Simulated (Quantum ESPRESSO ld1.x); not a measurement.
Input (ld1.x (Quantum ESPRESSO 7.5)):

```
 &input
    atom='Am',
    iswitch=1,
    rel=1,
    lsd=1,
    dft='SLA-VWN',
    config='[Ar] 3d6',
    verbosity='high',
    prefix='ld1',
    max_out_wfc=37,
    file_charge='ld1.rho',
 /
```

Command: `OMP_NUM_THREADS=1 ld1.x < ld1.in > ld1.out`

Output (excerpt):

```
     Program LD1 v.7.5 starts

     --------------------------- All-electron run ----------------------------

     scalar relativistic calculation

     atomic number is 95.00
     dft =SLA-VWN   lsd =1 sic =0 latt =0  beta=0.20 tr2=1.0E-14
     Exchange-correlation= SLA-VWN
                           (   1   2   0   0   0   0   0)
     mesh =2145 r(mesh) =  99.29777 a.u. xmin = -8.00 dx = 0.00800
     1 Ry =  13.60569312 eV, c = 137.03599908

     n l     nl                  e(Ry)          e(Ha)          e(eV)
     1 0     1S 1( 1.00)   -9624.798870820   -4812.399435410-130952.0598069
     2 0     2S 1( 1.00)   -2134.275395784   -1067.137697892 -29038.2960750
     2 1     2P 1( 3.00)   -1821.364135055    -910.682067528 -24780.9214868
     3 0     3S 1( 1.00)    -799.720303807    -399.860151904 -10880.7490378
     3 1     3P 1( 3.00)    -711.473616575    -355.736808288  -9680.0916922
     3 2     3D 1( 5.00)    -646.921742686    -323.460871343  -8801.8187056
     1 0     1S 2( 1.00)   -9624.737674091   -4812.368837046-130951.2271830
     2 0     2S 2( 1.00)   -2132.494493511   -1066.247246755 -29014.0656652
     2 1     2P 2( 3.00)   -1819.786578154    -909.893289077 -24759.4577317
     3 0     3S 2( 1.00)    -797.511739824    -398.755869912 -10850.6999940
     3 1     3P 2( 3.00)    -709.350648566    -354.675324283  -9651.2072410
     3 2     3D 2( 1.00)    -644.321428164    -322.160714082  -8766.4396242

     final scf error:  8.7E-15 reached in  19 iterations

     Etot =  -50033.995768 Ry,  -25016.997884 Ha, -680747.192143 eV
     Total magnetization:    4.00 Bohr mag.

     Ekin =   61565.573280 Ry,   30782.786640 Ha,  837642.296994 eV
     Encl = -117077.551155 Ry,  -58538.775578 Ha,-1592921.232607 eV
     Eh   =    6041.777540 Ry,    3020.888770 Ha,   82202.571127 eV
     Exc  =    -563.795434 Ry,    -281.897717 Ha,   -7670.827657 eV
```

Run on one thread of a shared host, so times are rough (Intel(R) Xeon(R) Processor @ 2.60GHz): 0.69 s of CPU time, 0.99 s wall, 19 iterations on 2145 mesh points.
